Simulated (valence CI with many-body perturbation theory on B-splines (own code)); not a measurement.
Forbidden lines of Ra⁵⁴⁺

Level of theory: valence CI with perturbative core correlation (CI+MBPT): six valence electrons over a frozen Dirac-Fock core [Ar] 3d10, radial functions for each j: 9 s, 9 p, 8 d, 6 f, 3 g, 1 h, with the one-electron correlation potential Σ1 (screened to all orders), the two-electron term Σ2, the three-electron term Σ3, Breit, model QED; selected single and double excitations, second order for the rest, scaled by the run's own slope (own B-spline code, finite nucleus).

No measured spectrum was set against this ion. As an estimate, large intervals hold to a few tenths of a per cent, small ones and those within an open d or f shell to about a per cent. Among the levels kept, up to 640 cm⁻¹ of a level comes from second order outside the variational space, and about a tenth of that is noise between levels of different J, which matters for small intervals.

Lines 1 to 30 of 30 in falling wavelength, among levels below 515.89 eV, chosen from the decays that carry over 1 % of a level's rate. Wavelengths and rates use the calculated energies. Electric multipoles are in the length gauge with retardation, E1 and E2 with the static RPA response of the core. M1 uses the relativistic operator with retardation. Weak lines are less certain than strong ones. Lines between different terms over intervals too small for the method are left out, as are lines whose strength nearly cancels. The highest levels of a list are the least certain.

Levels are named by their leading jj configuration (3d3/2^4 stands for four electrons in 3d with j = 3/2), which in mixed levels can hold well under half, so a name can repeat and another be missing. Letters in brackets count levels of one name in rising energy.

```tsv
λ vac (nm)	Upper	Lower	Type	A (s⁻¹)	Branch %
321.8	(4s^2 4p1/2^2 4p3/2 4d3/2) J=0	(4s^2 4p1/2^2 4p3/2 4d3/2) J=2	E2	3.10e-02	1.3
108.3	(4s^2 4p1/2^2 4p3/2^2) J=0	(4s^2 4p1/2^2 4p3/2^2) J=2	E2	8.26e+00	100.0
26.54	(4s^2 4p1/2^2 4p3/2 4d5/2) J=4	(4s^2 4p1/2^2 4p3/2 4d3/2) J=3	M1	6.22e+05	95.7
24.91	(4s^2 4p1/2 4p3/2^2 4d5/2) J=5	(4s^2 4p1/2 4p3/2^2 4d3/2) J=4	M1	6.99e+05	2.3
23.55	(4s^2 4p1/2 4p3/2^2 4d5/2) J=4 [b]	(4s^2 4p1/2 4p3/2^2 4d3/2) J=3 [a]	M1	4.38e+05	1.4
5.950	(4s^2 4p1/2^2 4p3/2 4d3/2) J=0	(4s^2 4p1/2^2 4p3/2^2) J=2	M2	2.44e+00	98.8
5.852	(4s^2 4p1/2 4p3/2^2 4d5/2) J=4 [a]	(4s^2 4p1/2^2 4p3/2 4d5/2) J=3	M1	3.36e+07	29.0
5.653	(4s^2 4p1/2 4p3/2^2 4d5/2) J=4 [b]	(4s^2 4p1/2^2 4p3/2 4d5/2) J=3	M1	8.34e+06	25.9
5.653	(4s^2 4p1/2 4p3/2^2 4d5/2) J=4 [b]	(4s^2 4p1/2^2 4p3/2 4d5/2) J=3	E2	5.16e+05	1.6
5.602	(4s^2 4p1/2 4p3/2^2 4d5/2) J=5	(4s^2 4p1/2^2 4p3/2 4d5/2) J=3	E2	2.22e+06	7.4
5.481	(4s^2 4p1/2 4p3/2^3) J=1	(4s^2 4p1/2^2 4p3/2^2) J=0	M1	3.68e+07	25.0
5.389	(4s^2 4p1/2 4p3/2^2 4d5/2) J=4 [a]	(4s^2 4p1/2^2 4p3/2 4d5/2) J=4	M1	7.86e+07	67.9
5.389	(4s^2 4p1/2 4p3/2^2 4d5/2) J=4 [a]	(4s^2 4p1/2^2 4p3/2 4d5/2) J=4	E2	1.68e+06	1.5
5.349	(4s^2 4p1/2 4p3/2^3) J=2	(4s^2 4p1/2^2 4p3/2^2) J=0	E2	2.37e+06	3.0
5.329	(4s^2 4p1/2 4p3/2^2 4d5/2) J=4 [b]	(4s^2 4p1/2^2 4p3/2 4d5/2) J=2	E2	3.80e+06	11.8
5.243	(4s^2 4p1/2 4p3/2^2 4d3/2) J=4	(4s^2 4p1/2^2 4p3/2 4d3/2) J=3	M1	1.93e+07	66.9
5.243	(4s^2 4p1/2 4p3/2^2 4d3/2) J=4	(4s^2 4p1/2^2 4p3/2 4d3/2) J=3	E2	6.33e+06	22.0
5.220	(4s^2 4p1/2 4p3/2^2 4d5/2) J=4 [b]	(4s^2 4p1/2^2 4p3/2 4d5/2) J=4	M1	1.37e+07	42.5
5.220	(4s^2 4p1/2 4p3/2^2 4d5/2) J=4 [b]	(4s^2 4p1/2^2 4p3/2 4d5/2) J=4	E2	4.05e+06	12.6
5.217	(4s^2 4p1/2 4p3/2^3) J=1	(4s^2 4p1/2^2 4p3/2^2) J=2	M1	1.03e+08	70.0
5.217	(4s^2 4p1/2 4p3/2^3) J=1	(4s^2 4p1/2^2 4p3/2^2) J=2	E2	6.80e+06	4.6
5.176	(4s^2 4p1/2 4p3/2^2 4d5/2) J=5	(4s^2 4p1/2^2 4p3/2 4d5/2) J=4	M1	2.02e+07	67.1
5.176	(4s^2 4p1/2 4p3/2^2 4d5/2) J=5	(4s^2 4p1/2^2 4p3/2 4d5/2) J=4	E2	6.02e+06	20.0
5.129	(4s^2 4p1/2 4p3/2^2 4d3/2) J=4	(4s^2 4p1/2^2 4p3/2 4d3/2) J=2	E2	2.89e+06	10.0
5.121	(4s^2 4p3/2^4) J=0	(4s^2 4p1/2 4p3/2^3) J=2	E2	3.01e+07	5.5
5.097	(4s^2 4p1/2 4p3/2^3) J=2	(4s^2 4p1/2^2 4p3/2^2) J=2	M1	6.31e+07	80.0
5.097	(4s^2 4p1/2 4p3/2^3) J=2	(4s^2 4p1/2^2 4p3/2^2) J=2	E2	1.02e+07	12.9
5.006	(4s^2 4p3/2^4) J=0	(4s^2 4p1/2 4p3/2^3) J=1	M1	2.64e+08	48.6
4.884	(4s^2 4p1/2 4p3/2^2 4d5/2) J=3 [b]	(4s^2 4p1/2^2 4p3/2 4d5/2) J=4	M1	5.61e+07	4.6
4.834	(4s^2 4p1/2^2 4p3/2 4d5/2) J=4	(4s^2 4p1/2^2 4p3/2^2) J=2	M2	2.74e+04	4.2
```

The calculation behind this needed 15 min of wall time on one thread of Intel Xeon at 2.3 GHz. The host was shared with other jobs, which can slow a run.
